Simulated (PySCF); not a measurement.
H4FGaS, singlet, at a GFN2-xTB geometry (such geometries of metal compounds can be far from the true shape); B3LYP/6-31G*, IEF-PCM(dichloromethane) in PySCF.

PySCF was given this input:
```python
from pyscf import gto, scf, dft, solvent

mol = gto.M(
    atom='''
Ga    0.755697    0.218595   -0.214781
H     1.497124    0.824491    0.986218
H     1.319414   -0.801375   -1.216347
F    -0.444013    1.298334   -0.917527
S    -1.172590   -1.092284    0.889569
H    -1.710337    0.084941    1.214117
H    -1.775242   -1.092974   -0.301127
''',
    basis='6-31g*',
    charge=0,
    spin=0,
    verbose=4,
)

mf = dft.RKS(mol)
mf.xc = 'b3lyp'
mf = mf.PCM()
mf.with_solvent.method = 'IEF-PCM'
mf.with_solvent.eps = 8.93
mf.kernel()
mf.analyze()
```

What the program printed (banner, timings and long lists left out):

```
PySCF version 2.14.0

[INPUT] verbose = 4
[INPUT] num. atoms = 7
[INPUT] num. electrons = 60
[INPUT] charge = 0
[INPUT] spin (= nelec alpha-beta = 2S) = 0
[INPUT] symmetry False subgroup None
[INPUT] Mole.unit = angstrom
[INPUT] Symbol           X                Y                Z      unit          X                Y                Z       unit  Magmom
[INPUT]  1 Ga     0.755697000000   0.218595000000  -0.214781000000 AA    1.428060363155   0.413084682199  -0.405877266760 Bohr   0.0
[INPUT]  2 H      1.497124000000   0.824491000000   0.986218000000 AA    2.829154334513   1.558062182169   1.863681919116 Bohr   0.0
[INPUT]  3 H      1.319414000000  -0.801375000000  -1.216347000000 AA    2.493331104917  -1.514379273073  -2.298562702436 Bohr   0.0
[INPUT]  4 F     -0.444013000000   1.298334000000  -0.917527000000 AA   -0.839062965747   2.453495678211  -1.733874741894 Bohr   0.0
[INPUT]  5 S     -1.172590000000  -1.092284000000   0.889569000000 AA   -2.215873956404  -2.064117610244   1.681041778903 Bohr   0.0
[INPUT]  6 H     -1.710337000000   0.084941000000   1.214117000000 AA   -3.232068510710   0.160515226747   2.294348613179 Bohr   0.0
[INPUT]  7 H     -1.775242000000  -1.092974000000  -0.301127000000 AA   -3.354721184825  -2.065421521270  -0.569047558712 Bohr   0.0

nuclear repulsion = 268.949728697624
number of shells = 34
number of NR pGTOs = 189
number of NR cGTOs = 72
basis = 6-31g*
ecp = {}

******** <class 'pyscf.solvent._attach_solvent.PCMRKS'> ********
method = PCMRKS
initial guess = minao
damping factor = 0
level_shift factor = 0
DIIS = <class 'pyscf.scf.diis.CDIIS'>
diis_start_cycle = 1
diis_space = 8
diis_damp = 0
SCF conv_tol = 1e-09
SCF conv_tol_grad = None
SCF max_cycles = 50
direct_scf = True
direct_scf_tol = 1e-13
XC library pyscf.dft.libxc version 7.1.2
    S. Lehtola, C. Steigemann, M. J. T. Oliveira, and M. A. L. Marques,  SoftwareX 7, 1–5 (2018)
XC functionals = b3lyp
    P. J. Stephens, F. J. Devlin, C. F. Chabalowski, and M. J. Frisch,  J. Phys. Chem. 98, 11623 (1994)
radial grids:
    Treutler-Ahlrichs [JCP 102, 346 (1995); DOI:10.1063/1.469408] (M4) radial grids

becke partition: Becke, JCP 88, 2547 (1988); DOI:10.1063/1.454033
pruning grids: <function nwchem_prune>
grids dens level: 3
symmetrized grids: False
atomic radii adjust function: <function treutler_atomic_radii_adjust>
small_rho_cutoff = 0
******** <class 'pyscf.solvent.pcm.PCM'> (In testing) ********

WARN: PCM is an experimental feature. It is still in testing.
Features and APIs may be changed in the future.

lebedev_order = 29 (302 grids per sphere)
eps = 8.93
frozen = False
Set gradient conv threshold to 3.16228e-05
Initial guess from minao.
tot grids = 93280
PCM E_diel = -0.000647840292284576
Solvent Energy = -0.000647840292284576
init E= -2424.54626743048
  HOMO = -0.307642304495118  LUMO = -0.0227731327030156  gap/eV = 7.75168
PCM E_diel = -0.0177670432358788
Solvent Energy = -0.0177670432358788
cycle= 1 E= -2424.98855648228  delta_E= -0.442  |g|= 0.835  |ddm|= 2.34
  HOMO = -0.167276761250143  LUMO = 0.00558345387134358  gap/eV = 4.70377
PCM E_diel = -0.0103400007157999
Solvent Energy = -0.0103400007157999
cycle= 2 E= -2424.72409704117  delta_E= 0.264  |g|= 1.55  |ddm|=  1.7
  HOMO = -0.289186299071784  LUMO = 0.000550951641454134  gap/eV = 7.88415
PCM E_diel = -0.0123995671822171
Solvent Energy = -0.0123995671822171
cycle= 3 E= -2425.08877295148  delta_E= -0.365  |g|= 0.134  |ddm|= 1.23
  HOMO = -0.288460280965589  LUMO = 0.00140215453954617  gap/eV = 7.88756
PCM E_diel = -0.0119131932248851
Solvent Energy = -0.0119131932248851
cycle= 4 E= -2425.09113827357  delta_E= -0.00237  |g|= 0.0511  |ddm|= 0.114
  HOMO = -0.291471812836649  LUMO = 0.000838089595076141  gap/eV = 7.95416
PCM E_diel = -0.0120329337609621
Solvent Energy = -0.0120329337609621
cycle= 5 E= -2425.0914084211  delta_E= -0.00027  |g|= 0.00568  |ddm|= 0.0252
  HOMO = -0.290865177062919  LUMO = 0.0012147403278151  gap/eV = 7.94790
PCM E_diel = -0.0120116672938723
Solvent Energy = -0.0120116672938723
cycle= 6 E= -2425.09141652132  delta_E= -8.1e-06  |g|= 0.0015  |ddm|= 0.00783
  HOMO = -0.290769235310723  LUMO = 0.00121010237564745  gap/eV = 7.94516
PCM E_diel = -0.0120116638565305
Solvent Energy = -0.0120116638565305
cycle= 7 E= -2425.09141713656  delta_E= -6.15e-07  |g|= 0.000298  |ddm|= 0.00229
  HOMO = -0.290805850750713  LUMO = 0.00120756504095709  gap/eV = 7.94609
PCM E_diel = -0.0120145059434748
Solvent Energy = -0.0120145059434748
cycle= 8 E= -2425.09141716506  delta_E= -2.85e-08  |g|= 4.53e-05  |ddm|= 0.000467
  HOMO = -0.290814027932393  LUMO = 0.00120440726659599  gap/eV = 7.94623
PCM E_diel = -0.0120143054451761
Solvent Energy = -0.0120143054451761
cycle= 9 E= -2425.0914171657  delta_E= -6.39e-10  |g|= 6.57e-06  |ddm|= 5.7e-05
  HOMO = -0.290812644828277  LUMO = 0.00120461097051949  gap/eV = 7.94619
PCM E_diel = -0.0120142481730221
Solvent Energy = -0.0120142481730221
Extra cycle  E= -2425.09141716569  delta_E= 9.09e-12  |g|= 9.37e-06  |ddm|= 1.29e-05
converged SCF energy = -2425.09141716569
**** SCF Summaries ****
Total Energy =                       -2425.091417165691382
Nuclear Repulsion Energy =             268.949728697623641
One-electron Energy =                -3912.111604477362562
Two-electron Energy =                 1218.082472862219902
Two-electron Coulomb Energy =         1330.886565705179009
DFT Exchange-Correlation Energy =     -112.804092842959207
HOMO-LUMO gap [eV] =                     7.946194272042143
**** MO energy ****
MO #1   energy= -372.543199444571  occ= 2
MO #2   energy= -88.8969387309559  occ= 2
MO #3   energy= -45.9368517409269  occ= 2
MO #4   energy= -40.6935656243266  occ= 2
MO #5   energy= -40.6903492410335  occ= 2
MO #6   energy= -40.6902465928815  occ= 2
MO #7   energy= -24.6179364860265  occ= 2
MO #8   energy= -7.98010576156763  occ= 2
MO #9   energy= -5.94271702893396  occ= 2
MO #10  energy= -5.93973505022626  occ= 2
MO #11  energy= -5.93509325813314  occ= 2
MO #12  energy= -5.50985693246307  occ= 2
MO #13  energy= -3.79624015873979  occ= 2
MO #14  energy= -3.78962160365857  occ= 2
MO #15  energy= -3.78855942778356  occ= 2
MO #16  energy= -1.09887495382072  occ= 2
MO #17  energy= -0.830801537904376 occ= 2
MO #18  energy= -0.826611122929047 occ= 2
MO #19  energy= -0.825619888651445 occ= 2
MO #20  energy= -0.822972796856713 occ= 2
MO #21  energy= -0.819437431867093 occ= 2
MO #22  energy= -0.784551870428703 occ= 2
MO #23  energy= -0.476952973770061 occ= 2
MO #24  energy= -0.465317045674804 occ= 2
MO #25  energy= -0.403196506289345 occ= 2
MO #26  energy= -0.364650285309451 occ= 2
MO #27  energy= -0.363777294075479 occ= 2
MO #28  energy= -0.355885634596815 occ= 2
MO #29  energy= -0.301099911899824 occ= 2
MO #30  energy= -0.290812644828277 occ= 2
MO #31  energy= 0.00120461097051949 occ= 0
MO #32  energy= 0.00628226138286347 occ= 0
MO #33  energy= 0.0221305973217052 occ= 0
MO #34  energy= 0.0274605354643107 occ= 0
MO #35  energy= 0.0872584708443647 occ= 0
MO #36  energy= 0.092357248773923  occ= 0
MO #37  energy= 0.111481695110416  occ= 0
MO #38  energy= 0.200150722808143  occ= 0
 ** Mulliken pop on meta-lowdin orthogonal AOs  **
 ** Mulliken pop  **
 ** Mulliken atomic charges  **
charge of    0Ga =      0.37496
charge of    1H =     -0.09044
charge of    2H =     -0.09098
charge of    3F =     -0.50990
charge of    4S =      0.03377
charge of    5H =      0.14139
charge of    6H =      0.14119
Dipole moment(X, Y, Z, Debye): -2.31705, -2.26022,  1.75987
```
